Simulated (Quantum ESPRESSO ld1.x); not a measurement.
ld1.x (Quantum ESPRESSO 7.5) input

```
 &input
    zed=97.5,
    iswitch=1,
    rel=1,
    lsd=1,
    dft='PZ',
    config='[Rn] 5f9 7s1',
    verbosity='high',
    prefix='ld1',
    max_out_wfc=37,
    file_charge='ld1.rho',
 /
```

Command: `OMP_NUM_THREADS=1 ld1.x < ld1.in > ld1.out`

Standard output:

```
     Program LD1 v.7.5 starts

     --------------------------- All-electron run ----------------------------

     scalar relativistic calculation

     atomic number is 97.50
     dft =PZ   lsd =1 sic =0 latt =0  beta=0.20 tr2=1.0E-14
     Exchange-correlation= PZ
                           (   1   1   0   0   0   0   0)
     mesh =2149 r(mesh) =  99.89780 a.u. xmin = -8.00 dx = 0.00800
     1 Ry =  13.60569312 eV, c = 137.03599908

     n l     nl                  e(Ry)          e(Ha)          e(eV)
     1 0     1S 1( 1.00)   -9849.559064177   -4924.779532089-134010.0780240
     2 0     2S 1( 1.00)   -1884.546244318    -942.273122159 -25640.5578763
     2 1     2P 1( 3.00)   -1529.534096981    -764.767048491 -20810.3715447
     3 0     3S 1( 1.00)    -485.220306136    -242.610153068  -6601.7585823
     3 1     3P 1( 3.00)    -388.132948023    -194.066474012  -5280.8177817
     4 0     4S 1( 1.00)    -128.371791103     -64.185895551  -1746.5871954
     4 1     4P 1( 3.00)     -96.768009671     -48.384004836  -1316.5958437
     3 2     3D 1( 5.00)    -311.882300860    -155.941150430  -4243.3748760
     5 0     5S 1( 1.00)     -30.027223599     -15.013611799   -408.5411896
     5 1     5P 1( 3.00)     -19.970159613      -9.985079807   -271.7078633
     4 2     4D 1( 5.00)     -67.773425264     -33.886712632   -922.1044260
     6 0     6S 1( 1.00)      -5.114281880      -2.557140940    -69.5833498
     5 2     5D 1( 5.00)     -10.180008078      -5.090004039   -138.5060659
     4 3     4F 1( 7.00)     -37.968899003     -18.984449501   -516.5931880
     6 1     6P 1( 3.00)      -2.744380037      -1.372190019    -37.3391926
     5 3     5F 1( 7.00)      -1.328605813      -0.664302907    -18.0766030
     7 0     7S 1( 1.00)      -1.011346510      -0.505673255    -13.7600703
     1 0     1S 2( 1.00)   -9849.558307072   -4924.779153536-134010.0677231
     2 0     2S 2( 1.00)   -1884.543007380    -942.271503690 -25640.5138355
     2 1     2P 2( 3.00)   -1529.531032172    -764.765516086 -20810.3298458
     3 0     3S 2( 1.00)    -485.175210981    -242.587605491  -6601.1450315
     3 1     3P 2( 3.00)    -388.085817193    -194.042908597  -5280.1765341
     4 0     4S 2( 1.00)    -128.338132344     -64.169066172  -1746.1292447
     4 1     4P 2( 3.00)     -96.736730755     -48.368365378  -1316.1702724
     3 2     3D 2( 5.00)    -311.843837647    -155.921918823  -4242.8515573
     5 0     5S 2( 1.00)     -29.885571958     -14.942785979   -406.6139209
     5 1     5P 2( 3.00)     -19.794833321      -9.897416660   -269.3224276
     4 2     4D 2( 5.00)     -67.739018425     -33.869509212   -921.6362971
     6 0     6S 2( 1.00)      -4.933192406      -2.466596203    -67.1195020
     5 2     5D 2( 5.00)      -9.978663932      -4.989331966   -135.7666392
     4 3     4F 2( 7.00)     -37.921307032     -18.960653516   -515.9456663
     6 1     6P 2( 3.00)      -2.606685791      -1.303342896    -35.4657669
     5 3     5F 2( 2.00)      -1.134560547      -0.567280273    -15.4364826
     7 0     7S 2( 0.00)      -0.931286732      -0.465643366    -12.6708015

     final scf error:  9.4E-16 reached in  32 iterations

     Etot =  -64986.627488 Ry,  -32493.313744 Ha, -884188.110700 eV
     Total magnetization:    6.00 Bohr mag.

     Ekin =   78688.606095 Ry,   39344.303048 Ha, 1070613.026807 eV
     Encl = -166549.834894 Ry,  -83274.917447 Ha,-2266025.943248 eV
     Eh   =   23893.240906 Ry,   11946.620453 Ha,  325084.103476 eV
     Exc  =   -1018.639595 Ry,    -509.319798 Ha,  -13859.297735 eV

     normalization and overlap integrals

     s(1S/1S) =  1.000000  <r> =   0.0125  <r2> =    0.0002  r(max) =   0.0073
     s(1S/2S) = -0.062904
     s(1S/3S) = -0.027349
     s(1S/4S) = -0.014014
     s(1S/5S) = -0.007239
     s(1S/6S) = -0.003253
     s(1S/7S) = -0.001158
     s(2S/2S) =  1.000000  <r> =   0.0523  <r2> =    0.0033  r(max) =   0.0440
     s(2S/3S) = -0.018243
     s(2S/4S) = -0.008878
     s(2S/5S) = -0.004528
     s(2S/6S) = -0.002029
     s(2S/7S) = -0.000722
     s(2P/2P) =  1.000000  <r> =   0.0497  <r2> =    0.0030  r(max) =   0.0384
     s(2P/3P) = -0.013456
     s(2P/4P) = -0.006260
     s(2P/5P) = -0.003065
     s(2P/6P) = -0.001202
     s(3S/3S) =  1.000000  <r> =   0.1353  <r2> =    0.0210  r(max) =   0.1254
     s(3S/4S) = -0.006640
     s(3S/5S) = -0.003246
     s(3S/6S) = -0.001441
     s(3S/7S) = -0.000512
     s(3P/3P) =  1.000000  <r> =   0.1410  <r2> =    0.0231  r(max) =   0.1295
     s(3P/4P) = -0.005370
     s(3P/5P) = -0.002520
     s(3P/6P) = -0.000980
     s(4S/4S) =  1.000000  <r> =   0.2912  <r2> =    0.0957  r(max) =   0.2770
     s(4S/5S) = -0.002409
     s(4S/6S) = -0.001039
     s(4S/7S) = -0.000368
     s(4P/4P) =  1.000000  <r> =   0.3166  <r2> =    0.1138  r(max) =   0.3000
     s(4P/5P) = -0.001918
     s(4P/6P) = -0.000727
     s(3D/3D) =  1.000000  <r> =   0.1287  <r2> =    0.0193  r(max) =   0.1060
     s(3D/4D) = -0.003946
     s(3D/5D) = -0.001652
     s(5S/5S) =  1.000000  <r> =   0.5946  <r2> =    0.3951  r(max) =   0.5690
     s(5S/6S) = -0.000711
     s(5S/7S) = -0.000248
     s(5P/5P) =  1.000000  <r> =   0.6735  <r2> =    0.5090  r(max) =   0.6364
     s(5P/6P) = -0.000489
     s(4D/4D) =  1.000000  <r> =   0.3274  <r2> =    0.1232  r(max) =   0.3024
     s(4D/5D) = -0.001413
     s(6S/6S) =  1.000000  <r> =   1.3036  <r2> =    1.8992  r(max) =   1.1974
     s(6S/7S) = -0.000139
     s(5D/5D) =  1.000000  <r> =   0.7810  <r2> =    0.6927  r(max) =   0.7119
     s(4F/4F) =  1.000000  <r> =   0.3186  <r2> =    0.1181  r(max) =   0.2598
     s(4F/5F) = -0.000737
     s(6P/6P) =  1.000000  <r> =   1.6392  <r2> =    3.0273  r(max) =   1.4393
     s(5F/5F) =  1.000000  <r> =   1.1712  <r2> =    1.6847  r(max) =   0.8835
     s(7S/7S) =  1.000000  <r> =   3.3164  <r2> =   12.2593  r(max) =   2.9569
     s(1S/1S) =  1.000000  <r> =   0.0125  <r2> =    0.0002  r(max) =   0.0073
     s(1S/2S) = -0.062904
     s(1S/3S) = -0.027350
     s(1S/4S) = -0.014013
     s(1S/5S) = -0.007255
     s(1S/6S) = -0.003224
     s(1S/7S) = -0.001142
     s(2S/2S) =  1.000000  <r> =   0.0523  <r2> =    0.0033  r(max) =   0.0440
     s(2S/3S) = -0.018243
     s(2S/4S) = -0.008877
     s(2S/5S) = -0.004538
     s(2S/6S) = -0.002010
     s(2S/7S) = -0.000712
     s(2P/2P) =  1.000000  <r> =   0.0497  <r2> =    0.0030  r(max) =   0.0384
     s(2P/3P) = -0.013457
     s(2P/4P) = -0.006259
     s(2P/5P) = -0.003073
     s(2P/6P) = -0.001181
     s(3S/3S) =  1.000000  <r> =   0.1353  <r2> =    0.0210  r(max) =   0.1254
     s(3S/4S) = -0.006640
     s(3S/5S) = -0.003254
     s(3S/6S) = -0.001428
     s(3S/7S) = -0.000505
     s(3P/3P) =  1.000000  <r> =   0.1410  <r2> =    0.0231  r(max) =   0.1295
     s(3P/4P) = -0.005370
     s(3P/5P) = -0.002527
     s(3P/6P) = -0.000963
     s(4S/4S) =  1.000000  <r> =   0.2912  <r2> =    0.0957  r(max) =   0.2770
     s(4S/5S) = -0.002414
     s(4S/6S) = -0.001029
     s(4S/7S) = -0.000362
     s(4P/4P) =  1.000000  <r> =   0.3166  <r2> =    0.1138  r(max) =   0.3000
     s(4P/5P) = -0.001923
     s(4P/6P) = -0.000714
     s(3D/3D) =  1.000000  <r> =   0.1287  <r2> =    0.0193  r(max) =   0.1060
     s(3D/4D) = -0.003947
     s(3D/5D) = -0.001657
     s(5S/5S) =  1.000000  <r> =   0.5937  <r2> =    0.3940  r(max) =   0.5690
     s(5S/6S) = -0.000707
     s(5S/7S) = -0.000245
     s(5P/5P) =  1.000000  <r> =   0.6723  <r2> =    0.5074  r(max) =   0.6364
     s(5P/6P) = -0.000482
     s(4D/4D) =  1.000000  <r> =   0.3274  <r2> =    0.1232  r(max) =   0.3024
     s(4D/5D) = -0.001417
     s(6S/6S) =  1.000000  <r> =   1.3114  <r2> =    1.9226  r(max) =   1.1974
     s(6S/7S) = -0.000135
     s(5D/5D) =  1.000000  <r> =   0.7799  <r2> =    0.6910  r(max) =   0.7119
     s(4F/4F) =  1.000000  <r> =   0.3185  <r2> =    0.1180  r(max) =   0.2598
     s(4F/5F) = -0.000729
     s(6P/6P) =  1.000000  <r> =   1.6555  <r2> =    3.0883  r(max) =   1.4508
     s(5F/5F) =  1.000000  <r> =   1.1951  <r2> =    1.7720  r(max) =   0.8835
     s(7S/7S) =  1.000000  <r> =   3.3765  <r2> =   12.7497  r(max) =   2.9807

     ------------------------ End of All-electron run ------------------------
```

Run on one thread of a shared host, so times are rough (Intel(R) Xeon(R) Processor @ 2.60GHz): 0.86 s of CPU time, 2 s wall, 32 iterations on 2149 mesh points.
